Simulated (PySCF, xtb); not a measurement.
C2H6BF3O, neutral, multiplicity 1. Atoms are numbered in the order given.

```xyz
13

B     -0.8664     0.0263     0.0000
F     -0.8314     1.3931     0.0000
F     -1.2845    -0.5542     1.1586
F     -1.2845    -0.5542    -1.1586
C      1.5185    -0.0077     1.2054
O      0.8309    -0.3821     0.0000
C      1.5185    -0.0077    -1.2054
H      1.6402     1.0947     1.2558
H      0.8872    -0.3578     2.0394
H      2.5062    -0.5091     1.2285
H      2.5062    -0.5091    -1.2285
H      1.6402     1.0947    -1.2558
H      0.8872    -0.3578    -2.0394
```

The structure is a stationary point at PBE-D3(BJ)/def2-SVP. The isomer is the one that the SMILES or the coordinates give; other isomers of the formula were not compared.

Method: IEF-PCM-M06-2X/def2-SVP (PySCF).

The values are the electrostatic part of the solvation free energy, E(continuum) − E(gas) at the gas-phase geometry, in a cavity of scaled van der Waals radii (PySCF's table); cavitation and dispersion terms are not included. In vacuum the orbital gap is 13.07 eV. The dipole moment in vacuum is 5.33 D.

**Question.** Estimate the values in water (ε = 78.36), cyclohexanone (ε = 15.62), dimethylsulfoxide (ε = 46.83). (The exact figures need the calculation; the answer reports its results.)

**Answer.** 
```tsv
solvent	ε	ΔG(elec) (kcal/mol)	dipole (D)	gap (eV)
water	78.36	-8.1	6.18	13.24
cyclohexanone	15.62	-7.5	6.11	13.24
dimethylsulfoxide	46.83	-8.0	6.17	13.24
```

For comparison, GFN2-xTB/ALPB(water) (xtb, at the GFN2-xTB geometry, all terms of that model) gives -8.9 kcal/mol.
